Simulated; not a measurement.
Gas-phase electronic energies from the program, PBE0-D4/def2-TZVP geometries. CCSD(T)/CBS adds triple-zeta CCSD(T) − MP2 to the extrapolated MP2 energy (def2 sets, frozen cores). This one scheme is used for every species. Functionals use def2-TZVPP. B3LYP here is the variant with VWN-RPA as its local correlation; programs differ in this. One conformer a species, not always the lowest.

Reaction (hydrogenolysis of a C–C bond): `BCC(O)=S` + H₂ → `OC=S` + `BC`

CCSD(T)/CBS gives -36.8 kJ/mol.

(1) Another level gave -32.6 kJ/mol. Which?
A. B3LYP/def2-TZVPP
B. PBE-D4/def2-TZVPP
C. PBE/def2-TZVPP
D. B2PLYP/def2-TZVPP

Largest T1 diagnostic among the species: 0.018.

## Answers

(1) B. PBE-D4 -32.6, B3LYP -52.5, PBE -40.2, B2PLYP -45.8 kJ/mol.

The D4 term adds +12.3 kJ/mol with B3LYP and +6.7 kJ/mol with PBE0; it sums over pairs of atoms, weighted by their polarisabilities, and B3LYP, whose exchange is more repulsive, gets the larger term. In def2-TZVPP, CCSD(T) changes the Hartree–Fock value by +23.5 kJ/mol (the triples alone add +5.6 kJ/mol) and MP2 changes it by +29.2 kJ/mol.

CCSD(T)/CBS has its own doubt, a few kJ/mol and more with outer-core shells, so smaller differences from it don't rank the levels.

Wall times of runs on species here (2 to 10 atoms): PBE0-D4/def2-TZVPP single point (4 runs), 0.05 to 2.6 s each on 2 to 4 threads; PBE0-D4/def2-TZVP vibrational analysis (3 runs), 0.15 to 38 s each on 2 threads. They ran on Arm Neoverse V1 or Intel Xeon Platinum 8259CL (where recorded). Some hosts were shared with other jobs. The program was a development build.
